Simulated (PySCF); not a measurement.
(OMe)3Hf-S-SiH3, C3H12HfO3SSi (singlet state).
Bonds: Hf1–O2, Hf1–O4, Hf1–O6, Hf1–S8, O2–C3, O4–C5, O6–C7, S8–Si9. Hydrogens: H10, H11, H12 on C3; H13, H14, H15 on C5; H16, H17, H18 on C7; H19, H20, H21 on Si9.

The closed-shell ground state was solved at several levels (PySCF, density fitting, gas phase). Geometry: PBE0-D3(BJ)/def2-SVP; no solvent, vibrations or thermal averaging. Atoms past krypton carry effective core potentials; spin–orbit coupling is left out.

| level | basis functions | total energy (Eh) | HOMO (eV) | LUMO (eV) | gap (eV) | dipole (D) |
| --- | --- | --- | --- | --- | --- | --- |
| CAM-B3LYP/def2-SVPD | 311 | -1082.5355 | -8.27 | 0.46 | 8.73 | 3.04 |
| wB97X-D/pcSseg-1 (def2-TZVP on Hf) | 250 | -1083.0234 | -8.81 | 1.63 | 10.44 | 3.42 |

Q: Estimate the row for PBE0/pcSseg-1 (def2-TZVP on Hf), a basis of 250 functions; the other rows only guide the guess.

A: Total energy -1082.4395 Eh, HOMO -7.00 eV, LUMO -0.06 eV, gap 6.94 eV, dipole 3.33 D.

Q: Over all these levels, which gives the widest orbital gap and which the narrowest?

A: wB97X-D/pcSseg-1 (def2-TZVP on Hf) (range-separated hybrid) has the widest, 10.44 eV, and PBE0/pcSseg-1 (def2-TZVP on Hf) (global hybrid, 25 % exact exchange) the narrowest, 6.94 eV. The two share the basis. From the narrowest to the widest the HOMO moves by -1.81 eV and the LUMO by +1.69 eV.

Q: How far do the dipole and the HOMO energy spread over the levels?

A: The dipole runs from 3.04 to 3.42 D (mean 3.27 D) and the HOMO from -8.81 to -7.00 eV.

The pairwise dispersion term of wB97X-D wasn't added to the energies; at a given geometry it leaves orbitals and properties as they are.

Wall-clock times with 21 atoms in the input: wB97X-D/pcSseg-1 Hf:def2-TZVP NMR shielding, 78 s; PBE0/pcSseg-1 Hf:def2-TZVP NMR shielding, 78 s; TDDFT CAM-B3LYP/def2-SVPD, 3.3 min. They ran on one thread of Arm Neoverse V2. Each time covers all that its run computed. The hosts were shared, so the times are rough.
